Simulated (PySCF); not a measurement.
Cl3OSi, charge -1, singlet, at a GFN2-xTB geometry (a state made from the parent by changing its charge) (in this run its highest filled SCF level lies above zero, so its values depend strongly on the basis, on diffuse functions most of all); PySCF with M062X/STO-3G.

Here is a job for PySCF.
```python
from pyscf import gto, scf, dft

mol = gto.M(
    atom='''
O     0.044985   -0.009878    1.976274
Si    0.010417   -0.002288    0.457660
Cl    1.761682   -0.615550   -0.479049
Cl   -0.360704    1.845729   -0.418436
Cl   -1.430726   -1.223646   -0.409422
''',
    basis='sto-3g',
    charge=-1,
    spin=0,
    verbose=5,
)

mf = dft.RKS(mol)
mf.xc = 'm062x'
mf.grids.atom_grid = (150, 974)
mf.kernel()
mf.analyze()
```

Task: Write the output that PySCF gives for this input, abridged.

Result: 
```
PySCF version 2.14.0

[INPUT] verbose = 5
[INPUT] max_memory = 4000
[INPUT] num. atoms = 5
[INPUT] num. electrons = 74
[INPUT] charge = -1
[INPUT] spin (= nelec alpha-beta = 2S) = 0
[INPUT] symmetry False subgroup None
[INPUT] Mole.unit = angstrom
[INPUT] Symbol           X                Y                Z      unit          X                Y                Z       unit  Magmom
[...]
[INPUT] ---------------- BASIS SET ----------------
[INPUT] l, kappa, [nprim/nctr], expnt,             c_1 c_2 ...
[INPUT] O
[...]
                                23.808861         0.53532814
                                6.4436083         0.44463454
[...]
                                1.1695961         0.39951283
                                0.380389          0.70011547
[...]
                                1.1695961         0.60768372
                                0.380389          0.39195739
[INPUT] Si
[...]
                                74.28083305       0.5353281423
                                20.10329229       0.4446345422
[...]
                                5.389706871       0.3995128261
                                1.752899952       0.7001154689
[...]
                                0.4125648801      0.2255954336
                                0.1614750979      0.900398426
[...]
                                5.389706871       0.6076837186
                                1.752899952       0.3919573931
[...]
                                0.4125648801      0.5951670053
                                0.1614750979      0.462001012
[INPUT] Cl
[...]
                                109.5358542       0.5353281423
                                29.64467686       0.4446345422
[...]
                                9.053563477       0.3995128261
                                2.944499834       0.7001154689
[...]
                                0.5940934274      0.2255954336
                                0.232524141       0.900398426
[...]
                                9.053563477       0.6076837186
                                2.944499834       0.3919573931
[...]
                                0.5940934274      0.5951670053
                                0.232524141       0.462001012

nuclear repulsion = 432.573258612746
number of shells = 23
number of NR pGTOs = 123
number of NR cGTOs = 41
basis = sto-3g
ecp = {}

******** <class 'pyscf.dft.rks.RKS'> ********
method = RKS
initial guess = minao
damping factor = 0
level_shift factor = 0
DIIS = <class 'pyscf.scf.diis.CDIIS'>
diis_start_cycle = 1
diis_space = 8
diis_damp = 0
SCF conv_tol = 1e-09
SCF conv_tol_grad = None
SCF max_cycles = 50
direct_scf = True
direct_scf_tol = 1e-13
XC library pyscf.dft.libxc version 7.1.2
    S. Lehtola, C. Steigemann, M. J. T. Oliveira, and M. A. L. Marques,  SoftwareX 7, 1–5 (2018)
XC functionals = m062x
    Y. Zhao and D. G. Truhlar,  Theor. Chem. Acc. 120, 215 (2008)
    Y. Zhao and D. G. Truhlar,  Theor. Chem. Acc. 120, 215 (2008)
radial grids:
    Treutler-Ahlrichs [JCP 102, 346 (1995); DOI:10.1063/1.469408] (M4) radial grids

becke partition: Becke, JCP 88, 2547 (1988); DOI:10.1063/1.454033
pruning grids: <function nwchem_prune>
grids dens level: 3
symmetrized grids: False
atomic radii adjust function: <function treutler_atomic_radii_adjust>
User specified grid scheme (150, 974)
small_rho_cutoff = 0
Set gradient conv threshold to 3.16228e-05
Initial guess from minao.
atom O rad-grids = 150, ang-grids = [ 50  50  50  50  50  50  50  50  50  50  50  50  50  50  50  50  50  50
  50  50  50  50  50  50  50  50  50  50  50  50  50  50  50  50  50  50
  50  50  50  50  50  50  50  50  50  50  86  86  86  86  86  86  86  86
  86  86  86  86  86  86  86  86  86  86  86 770 770 770 770 770 770 770
 770 770 770 770 770 770 974 974 974 974 974 974 974 974 974 974 974 974
 974 974 974 974 974 974 974 974 974 974 974 974 974 974 974 974 974 974
 974 974 974 974 974 974 974 974 974 770 770 770 770 770 770 770 770 770
[...]
converged SCF energy = -1726.06234370219
Total Energy =                       -1726.062343702191811
[...]
0 O 2py         -0.02092   0.88689  -0.00134  -0.30350  -0.27068
0 O 2pz         -0.02029   0.00396   0.27018  -0.00768   0.00556
1 Si 1s          0.00000  -0.00000   0.00142   0.00000   0.00000
1 Si 2s         -0.00000   0.00000  -0.01139  -0.00000  -0.00000
1 Si 3s          0.00000  -0.00000   0.61080   0.00001   0.00000
1 Si 2px        -0.00696  -0.00016   0.00040   0.01823  -0.02045
1 Si 2py         0.00016  -0.00696  -0.00009  -0.02045  -0.01824
1 Si 2pz         0.00016  -0.00003   0.01755  -0.00052   0.00037
1 Si 3px         0.24111   0.00571  -0.00775  -0.52702   0.59106
1 Si 3py        -0.00569   0.24117   0.00169   0.59114   0.52721
1 Si 3pz        -0.00551   0.00108  -0.34053   0.01495  -0.01082
2 Cl 1s         -0.00008   0.00003  -0.00032   0.00029  -0.00016
2 Cl 2s          0.00208  -0.00067   0.00541  -0.00503   0.00279
2 Cl 3s         -0.02945   0.00949  -0.11486   0.11913  -0.06618
2 Cl 2px        -0.00335   0.00159  -0.00871   0.00689  -0.00258
2 Cl 2py         0.00166   0.00092   0.00305  -0.00071   0.00398
2 Cl 2pz         0.00326  -0.00105   0.00327  -0.00478   0.00264
2 Cl 3px         0.18179  -0.09290   0.32513  -0.23539   0.08447
2 Cl 3py        -0.09620  -0.06738  -0.11369   0.01930  -0.14356
2 Cl 3pz        -0.20557   0.06656  -0.11630   0.16463  -0.09107
3 Cl 1s          0.00002  -0.00009  -0.00032  -0.00028  -0.00017
3 Cl 2s         -0.00046   0.00213   0.00541   0.00493   0.00296
3 Cl 3s          0.00650  -0.03025  -0.11486  -0.11688  -0.07008
3 Cl 2px         0.00124   0.00110   0.00181  -0.00032   0.00361
3 Cl 2py         0.00109  -0.00378  -0.00915  -0.00694  -0.00344
3 Cl 2pz        -0.00072   0.00322   0.00297   0.00450   0.00262
3 Cl 3px        -0.08563  -0.06512  -0.06733   0.01594  -0.13126
3 Cl 3py        -0.06349   0.20704   0.34144   0.23657   0.11502
3 Cl 3pz         0.04600  -0.20389  -0.10508  -0.15535  -0.09007
4 Cl 1s          0.00007   0.00006  -0.00032  -0.00001   0.00033
4 Cl 2s         -0.00162  -0.00146   0.00541   0.00010  -0.00575
4 Cl 3s          0.02294   0.02076  -0.11486  -0.00225   0.13626
4 Cl 2px        -0.00165  -0.00278   0.00711  -0.00207  -0.00609
4 Cl 2py        -0.00266  -0.00091   0.00606   0.00260  -0.00505
4 Cl 2pz        -0.00245  -0.00218   0.00292   0.00015  -0.00517
4 Cl 3px         0.08283   0.16225  -0.26519   0.07689   0.20669
4 Cl 3py         0.15547   0.03937  -0.22613  -0.09596   0.17116
4 Cl 3pz         0.15546   0.13814  -0.10342  -0.00524   0.17822
               #41
0 O 1s           0.00640
0 O 2s          -0.29016
0 O 2px          0.01195
0 O 2py         -0.00262
0 O 2pz          0.52520
1 Si 1s          0.00044
1 Si 2s         -0.00060
1 Si 3s          0.26617
1 Si 2px        -0.00048
1 Si 2py         0.00010
1 Si 2pz        -0.02089
1 Si 3px         0.01664
1 Si 3py        -0.00365
1 Si 3pz         0.73096
2 Cl 1s          0.00004
2 Cl 2s         -0.00065
2 Cl 3s          0.02203
2 Cl 2px         0.00220
2 Cl 2py        -0.00076
2 Cl 2pz         0.00226
2 Cl 3px        -0.07371
2 Cl 3py         0.02549
2 Cl 3pz        -0.06872
3 Cl 1s          0.00004
3 Cl 2s         -0.00065
3 Cl 3s          0.02203
3 Cl 2px        -0.00037
3 Cl 2py         0.00223
3 Cl 2pz         0.00234
3 Cl 3px         0.01267
3 Cl 3py        -0.07468
3 Cl 3pz        -0.07118
4 Cl 1s          0.00004
4 Cl 2s         -0.00065
4 Cl 3s          0.02203
4 Cl 2px        -0.00167
4 Cl 2py        -0.00150
4 Cl 2pz         0.00235
4 Cl 3px         0.05623
4 Cl 3py         0.05025
4 Cl 3pz        -0.07155
 ** Mulliken pop on meta-lowdin orthogonal AOs  **
 ** Mulliken pop  **
 ** Mulliken atomic charges  **
charge of    0O =     -0.46997
charge of    1Si =      0.70351
charge of    2Cl =     -0.41118
charge of    3Cl =     -0.41118
charge of    4Cl =     -0.41118

WARN: System has nonzero charge -1; the dipole moment is origin-dependent.
Location of origin: [0. 0. 0.]

Dipole moment(X, Y, Z, Debye): -0.01182,  0.00260, -0.51836
```
